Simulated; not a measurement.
Isomers of C$_{2}$H$_{4}$O$_{2}$Si, relaxed with PBE0-D4/def2-TZVP; electronic energies, one conformer each and not always the lowest. Functionals use def2-TZVPP; CBS adds triple-zeta CCSD(T) − MP2 to the MP2 limit of def2-TZVPP and def2-QZVPP.

Order them by energy at frozen-core CCSD(T)/CBS, lowest first. (Estimate.)
A. `O=C1C[SiH]1O`
B. `C=C1O[SiH2]O1`
C. `O=C1CO[SiH2]1`
D. `O=C1OC1[SiH3]`

B (0.0 kcal/mol), C (26.4 kcal/mol), A (31.0 kcal/mol), D (55.1 kcal/mol).

How do r2SCAN-D4, MP2/CBS(def2), PBE0-D4, PBE-D4 place them (kcal/mol, against `C=C1O[SiH2]O1`)? (Estimate.)

Computed: 
```csv
isomer,r2SCAN-D4,MP2/CBS(def2),PBE0-D4,PBE-D4
`O=C1CO[SiH2]1`,26.2,28.2,24.7,22.2
`O=C1C[SiH]1O`,28.4,30.7,28.7,24.2
`O=C1OC1[SiH3]`,51.1,56.0,50.9,45.6
```

Wall times of runs on species here: PBE0-D4/def2-TZVP vibrational analysis (4 runs), 2.9 to 3.1 min each. They ran on 2 threads of Arm Neoverse V1 or Arm Neoverse V2. Shared hosts; development build.
